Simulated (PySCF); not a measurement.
**Two-dimensional NMR puzzle**

Compound of formula C$_{5}$H$_{9}$FO. Correlations simulated from computed shifts and the bond graph:

HSQC (one-bond C–H):
```tsv
δH	δC
1.33	28.1
```

HMBC (two and three bonds, from the bond graph):
```tsv
δH	δC
1.33	177.6, 40.3, 28.1
```

Carbons without hydrogens: δ 177.6, 40.3.

[PySCF 2.14.0 with density-fitted response routines: σ from GIAO-PBE0/pcSseg-1; GFN2-xTB geometry; no solvent; non-relativistic Hamiltonian; one conformer; averaged over atoms made equivalent by symmetry, fast rotation or ring inversion]

Chemical shifts δ = σref − σ; $^{1}$H and $^{13}$C vs TMS, all at this level.

Exchangeable hydrogens are left out of these lists.

Question: Which molecule is this?

Answer: `C(C)(C)(C)C(=O)F`.

Mapped SMILES: `[CH3:1][C:2]([CH3:3])([CH3:4])[C:5](=[O:6])[F:7]` (H(Xn): hydrogen on atom n).

δC 177.6 is C5, a carbonyl carbon. δC 40.3 is C2, a quaternary sp3 carbon α to a carbonyl. δC 28.1 is C1/C3/C4, a methyl carbon (δH 1.33). HMBC from δH 1.33 reaches the proton-free carbons C5, C2.

This is the structure that produced the data.

Shifts are as computed. Against solution values, carbons near 30 ppm lie about +3 ppm off and those near 130 ppm about +5 ppm. Of 1211 compounds with measured shifts, 218 miss one by over three times the rms of a fit or turn the order of signals round; such compounds aren't used in these exercises.

Time and hardware: the PBE0/pcSseg-1 NMR shielding run behind this (16 atoms in its input) took 23 s of wall time on one thread (processor not recorded).
